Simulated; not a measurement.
Program: an electronic-structure code. Geometries: PBE0-D4/def2-TZVP. ΔE: electronic, gas phase. CCSD(T)/CBS adds triple-zeta CCSD(T) − MP2 to the extrapolated MP2 energy (def2 sets, frozen cores). Functionals use def2-TZVPP. One conformer a species, not always the lowest.

Consider the cleavage of the B–Si bond: `B[SiH2]BO` + `CBNC` → `BN(C)BC` + `OB[SiH3]`.

| level | ΔE (kJ/mol) |
| --- | --- |
| PBE0-D4 | -109.3 |
| HF/def2-TZVPP | -125.5 |
| SCS-MP2/def2-QZVPP | -127.1 |
| MP2/CBS(def2) | -127.5 |

What does CCSD(T)/CBS give? (An estimate is asked.)

The calculation gave: -119.3 kJ/mol. The listed levels differ from it by 10.0, -6.2, -7.8, -8.2 kJ/mol.

Largest T1 diagnostic among the species: 0.016.

From PBE to PBE0 (25 % exact exchange), in def2-TZVPP and without D4, ΔE moves by −6.8 kJ/mol. The D4 term adds −3.7 kJ/mol with B3LYP and −2.0 kJ/mol with PBE0; it sums over pairs of atoms, weighted by their polarisabilities, and B3LYP, whose exchange is more repulsive, gets the larger term.

B3LYP here is the variant with VWN-RPA as its local correlation; programs differ in this.

CCSD(T)/CBS has its own doubt, a few kJ/mol and more with outer-core shells, so smaller differences from it don't rank the levels.

Wall times of runs on species here (8 to 14 atoms): PBE0-D4/def2-TZVPP single point (4 runs), 1.9 to 3.4 s each; CCSD(T)/def2-TZVPP single point (4 runs), 23 s to 3.3 min each. They ran on 2 to 4 threads of Arm Neoverse V1 or Intel Xeon Platinum 8488C (where recorded). Some hosts were shared, and the program was a development build.
